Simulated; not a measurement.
Consider the ligand exchange at a B–O bond: `OB(F)F` + `CCO` → `CCOB(F)F` + H₂O.

Gas-phase electronic energies from the program, PBE0-D4/def2-TZVP geometries. CCSD(T)/CBS is the MP2 limit (def2-TZVPP, def2-QZVPP) plus CCSD(T) − MP2 in def2-TZVPP, frozen cores. This one scheme is used for every species. Functionals use def2-TZVPP. One conformer a species, not always the lowest.

`OB(F)F`:

Cartesian coordinates in Å:
```
O 0.616 0.554 0.588
B -0.027 -0.177 -0.339
F 0.578 -0.465 -1.473
F -1.263 -0.625 -0.155
H 0.096 0.713 1.379
```

`CCO`:

Z-matrix (Å, degrees):
```
C
C 1 1.513
H 1 1.092 2 110.6
H 1 1.093 2 110.8 3 120.4
H 1 1.095 2 111.1 3 -120.1
O 2 1.413 1 112.9 3 56.8
H 2 1.099 1 110.2 3 -178.8
H 2 1.093 1 110.3 3 -60.9
H 6 0.961 2 108.2 1 58.8
```

`CCOB(F)F`:

```xyz
11

C    -1.254    0.040    0.699
C    -0.436    0.444   -0.503
O     0.931    0.635   -0.146
B     1.833   -0.347   -0.251
F     1.533   -1.555   -0.718
F     3.082   -0.125    0.117
H    -2.308   -0.041    0.424
H    -1.161    0.782    1.495
H    -0.929   -0.928    1.085
H    -0.778    1.400   -0.904
H    -0.513   -0.305   -1.297
```

H₂O:

Z-matrix (Å, degrees):
```
O
H 1 0.960
H 1 0.960 2 105.1
```

| level | ΔE (kJ/mol) |
| --- | --- |
| LDA (SPW92) | -3.2 |
| BHLYP | -1.7 |
| HF/def2-SVP | 3.0 |
| MP2/def2-SVP | 0.0 |

Problem. What does CCSD(T)/CBS give? (Best estimate.)

Solution. The program gave: -8.0 kJ/mol. The listed levels differ from it by 4.8, 6.3, 11.0, 8.0 kJ/mol.

Largest T1 diagnostic among the species: 0.012.

In def2-TZVPP, CCSD(T) changes the Hartree–Fock value by −5.1 kJ/mol (the triples alone add −0.7 kJ/mol) and MP2 changes it by −5.5 kJ/mol. At CCSD(T), def2-SVP lies +7.7 kJ/mol from the extrapolated value and def2-TZVPP +2.5 kJ/mol. Leaving LDA and LC-ωPBE aside and taking each functional with its dispersion term where it has one, the values, not all of them listed here, spread over 3.0 kJ/mol, from BHLYP-D4 to B97M-V. LDA lies −3.6 kJ/mol from PBE without D4.

CCSD(T)/CBS has its own doubt, a few kJ/mol and more with outer-core shells, so smaller differences from it don't rank the levels.

Wall times of runs on species here (3 to 11 atoms): CCSD(T)/def2-SVP single point (4 runs), 0.15 to 14 s each; BHLYP-D4/def2-TZVPP single point (4 runs), 0.25 to 5.5 s each; B97M-V/def2-TZVPP single point (4 runs), 0.55 to 15 s each; PBE0-D4/def2-TZVP relaxation (4 runs), 0.8 to 57 s each; MP2/def2-QZVPP single point (2 runs), 15 to 38 s each; PBE0-D4/def2-TZVP vibrational analysis (4 runs), 0.8 s to 4.2 min each. They ran on 2 to 4 threads of Arm Neoverse N1 or Intel Xeon Platinum 8259CL (where recorded). Some hosts were shared, and the program was a development build.
